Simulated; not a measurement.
Values are calculated unless marked as measured or tabulated.
All-electron atom: Ac3+ in [Xe] 4f14 5d10 6p6 5f2 (not the ground configuration). Level of theory: scalar-relativistic Kohn-Sham, PBE, spin-polarised, spherical densities, finite nucleus; open shells are filled with parallel spins first (spin-orbit coupling, left out, can overturn this in heavy ions); Fermi nuclear charge, rms radius 5.6697 fm (a radial shooting solver on a logarithmic mesh with Libxc functionals).

Radial electron density D(r) = 4 pi r^2 rho(r):

| r (bohr) | D(r) (e/bohr) | spin D(r) |
|---|---|---|
| 0.002451 | 55.95 | -0.000125 |
| 0.003295 | 75.33 | -0.000162 |
| 0.004431 | 96.27 | -0.000196 |
| 0.005957 | 114.9 | -0.000217 |
| 0.008009 | 126.0 | -0.000218 |
| 0.01077 | 125.5 | -0.000217 |
| 0.01436 | 116.8 | -0.000281 |
| 0.01931 | 112.5 | -0.000540 |
| 0.02596 | 128.7 | -0.00110 |
| 0.0349 | 160.1 | -0.00190 |
| 0.04693 | 172.3 | -0.00271 |
| 0.06309 | 148.9 | -0.00283 |
| 0.08482 | 138.3 | 0.00349 |
| 0.1131 | 162.3 | 0.0358 |
| 0.1521 | 147.0 | 0.120 |
| 0.2045 | 101.1 | 0.224 |
| 0.2749 | 112.1 | 0.234 |
| 0.3696 | 102.7 | 0.0942 |
| 0.497 | 52.59 | -0.00761 |
| 0.6682 | 35.88 | 0.285 |
| 0.8912 | 27.40 | 0.915 |
| 1.198 | 13.37 | 1.31 |
| 1.611 | 7.462 | 1.13 |
| 2.166 | 4.143 | 0.634 |
| 2.912 | 1.170 | 0.217 |
| 3.915 | 0.1398 | 0.0445 |
| 5.263 | 0.006908 | 0.00432 |

D(r) has 4 maxima, at r = 0.00918, 0.0444, 0.124, 0.308 bohr, and minima at 0.0183, 0.0783, 0.220 bohr, inside which lie 1.86, 10.86, 30.07 electrons.

The calculation behind this took 0.26 s of wall time on one thread (processor not recorded).
